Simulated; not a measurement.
Reaction (formal exchange of groups at the Se–B bond): `NB(F)[SeH]` + `F[SiH]1CO1` → `F[Si]1([SeH])CO1` + `NBF`

Computed with an electronic-structure code on PBE0-D4/def2-TZVP structures; ΔE is electronic, products minus reactants. CCSD(T)/CBS adds triple-zeta CCSD(T) − MP2 to the extrapolated MP2 energy (def2 sets, frozen cores). This one scheme is used for every species. DFT in def2-TZVPP. B3LYP here is the variant with VWN-RPA as its local correlation; programs differ in this. For Se outer-core shells are correlated without core-valence functions, which leaves a few kJ/mol of doubt a bond. Scalar relativity is left out up to krypton. One conformer a species, not always the lowest.

Problem. Is it downhill or uphill in electronic energy at CCSD(T)/CBS, and by how much? (An estimate is asked.)

Solution. Computed: Downhill: ΔE = -18.3 kJ/mol.

Problem. What do these levels give: B3LYP-D4, B2PLYP, PBE, r2SCAN, PBE0, B3LYP, HF/def2-TZVPP, MP2/def2-TZVPP, SCS-MP2/def2-TZVPP, CCSD(T)/def2-TZVPP, HF/def2-QZVPP, CCSD/CBS(def2)? (Best estimate.)

Solution. The calculation gave: B3LYP-D4 -20.1, B2PLYP -17.7, PBE -17.8, r2SCAN -17.3, PBE0 -17.2, B3LYP -17.6, HF/def2-TZVPP -15.7, MP2/def2-TZVPP -17.1, SCS-MP2/def2-TZVPP -16.5, CCSD(T)/def2-TZVPP -16.1, HF/def2-QZVPP -16.0, CCSD/CBS(def2) -17.6 kJ/mol.

Largest T1 diagnostic among the species: 0.013.

Wall-clock times of runs on species here (6 to 8 atoms): PBE0-D4/def2-TZVPP single point (4 runs), 0.45 to 3.4 s each on 2 to 4 threads; CCSD(T)/def2-QZVPP single point, 2.8 min on 2 threads. They ran on various AMD EPYC and Arm Neoverse processors (where recorded). Some hosts were shared, so the times are rough. The program was a development build.
